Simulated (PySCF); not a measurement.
At₂: energy against distance

Set-up: PySCF, scalar-relativistic core potentials, basis sets At def2-TZVPP with ECP60. Energies in eV from At + At in their ground configurations at the same level. State: ¹Σg⁺ (singlet), closed shell.

```json
{"R (Å)": "2.449", "ωB97X-V": "-0.512"}
{"R (Å)": "2.563", "ωB97X-V": "-1.244"}
{"R (Å)": "2.677", "ωB97X-V": "-1.616"}
{"R (Å)": "2.763", "ωB97X-V": "-1.731"}
{"R (Å)": "2.848", "ωB97X-V": "-1.744"}
{"R (Å)": "2.933", "ωB97X-V": "-1.683"}
{"R (Å)": "3.047", "ωB97X-V": "-1.522"}
{"R (Å)": "3.190", "ωB97X-V": "-1.242"}
{"R (Å)": "3.361", "ωB97X-V": "-0.849"}
{"R (Å)": "3.588", "ωB97X-V": "-0.305"}
```

**Question.** Put a parabola through the three lowest points of the ωB97X-V curve and estimate Re, k and ωe (reduced mass 105.0 u; 1 eV/Å² = 0.16022 mdyn/Å; ωe = 1302.8·√(k/μ) cm⁻¹).

**Answer.** Through R = 2.763, 2.848, 2.933 Å the second-order coefficient is 5.12 eV/Å², so Re ≈ 2.820 Å, k ≈ 1.64 mdyn/Å and ωe ≈ 163 cm⁻¹. A polynomial fit of higher order to the unrounded ωB97X-V energies gives Re = 2.818 Å, k = 1.81 mdyn/Å, ωe = 171 cm⁻¹; anharmonicity and rounding make the difference.

The higher-order fit for each curve: ωB97X-V: Re = 2.818 Å, ωe = 171 cm⁻¹, De = 1.75 eV.

These are scalar-relativistic numbers at best; spin–orbit coupling would shift them, the dissociation energy most.
